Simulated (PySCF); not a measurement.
## How methods differ on the ionisation energy of Bk⁸⁰⁺

Bk⁸⁰⁺ [Ne] 3s2 3p5 (2P) → Bk⁸¹⁺ [Ne] 3s2 3p4 (3P), as a difference of total energies. All numbers are calculated (PySCF 2.14, the spin-free X2C one-electron Hamiltonian (Gaussian nucleus), in an uncontracted even-tempered set (16 s from 29 bohr⁻², ratio 2.5; 13 p from 37 bohr⁻², ratio 2.5; 4 d from 150 bohr⁻², ratio 2.7; 4 f from 220 bohr⁻², ratio 2.7)). Correlated levels: outer shells: 1s2 frozen; virtual orbitals above 40 to 60 times the deepest correlated orbital energy dropped. The calculations carry no spin-orbit coupling.

```tsv
method	ionisation energy (eV)
UHF	11582.8
LDA	11583.6
PBE	11585.7
PBE0	11585.5
r2SCAN	11586.7
B97-3	11585.2
BP86	11587.4
MP2 (outer shells)	11584.2
SCS-MP2 (outer shells)	11584.1
```

Spin-orbit coupling is strong in these open shells (close to jj coupling). The scalar numbers leave it out and a first-order estimate fails, so it can dominate the gap to the real levels.

Breit and QED terms and the two-electron picture change are absent.

For comparison: 11190 ± 150 eV (theoretical estimate listed by NIST; NIST Atomic Spectra Database, ionization energies).
